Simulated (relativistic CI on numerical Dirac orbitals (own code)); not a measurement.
Computed by Dirac-Coulomb-Breit CI, orbitals from a KLI potential per configuration, a model potential for QED, unscaled Slater integrals (own radial code, finite nucleus).

Configurations in the expansion (outside the closed core [Ne]): 3s2 3p2, 3s2 3p 3d, 3s 3p3, 3s2 3d2, 3p4, 3s 3p2 3d, 3p2 3d2, 3s 3p 3d2, 3p3 3d, 3s2 3d 4s, 3s2 3p 4s, 3s2 3d 4p, 3s2 3p 4p, 3s 3p 3d 4s, 3p3 4s, 3s2 3p 4d, 3s 3p 3d 4p, 3s2 3p 4f, 3p3 4p, 3s 3p2 4s, 3p2 3d 4s, 3s 3p2 4p, 3p2 3d 4p, 3s2 4s2, 3s 3p2 4d, 3s 3p2 4f, 3s2 3p 5s, 3s2 4s 4p, 3s2 3p 5p, 3s2 3p 5d, 3s2 4p2, 3s2 3p 5f, 3s2 3p 5g, 3s 3p 4s2, 3s 3p 4s 4p, 3s2 3p 6s. Levels of other configurations are missing.

At this charge energies of transitions that change n are usually good to better than 1 %, and those within a shell (Δn = 0) to a few per cent.

Outline of the computed level scheme of Bh XCIV. Lowest level of each configuration: 3s2 3p2 3P_0 at 0.00 eV; 3s 3p3 3P°_2 at 2618.23 eV; 3s2 3p 3d 3F°_2 at 2652.85 eV; 3s 3p2 3d 3D_1 at 2977.28 eV; 3p4 3P_2 at 5287.64 eV; 3s2 3d2 3F_2 at 5375.00 eV.

Some strong electric-dipole decays among the lowest 45 levels: 3s2 3d2 3F_2 → 3s2 3p 3d 3D°_1 (2.2e+14 s⁻¹); 3s2 3p 3d 3D°_1 → 3s2 3p2 3P_0 (2.0e+14 s⁻¹); 3s 3p2 3d 3D_1 → 3s 3p3 1P°_1 (1.9e+14 s⁻¹); 3s2 3p 3d 3P°_1 → 3s2 3p2 3P_1 (1.7e+14 s⁻¹); 3s 3p3 1D°_2 → 3s2 3p2 1D_2 (1.7e+14 s⁻¹); 3s2 3p 3d 3P°_0 → 3s2 3p2 3P_1 (1.4e+14 s⁻¹); 3p4 1S_0 → 3s 3p3 1P°_1 (1.3e+14 s⁻¹); 3s 3p3 3P°_1 → 3s2 3p2 1D_2 (1.0e+14 s⁻¹).

LS names give the leading component of a level, which can be under half, so a name can repeat, a term be missing and a line seem to break the LS rules.

Run time: the calculation behind this needed 2.4 s of wall time on one thread (processor not recorded).
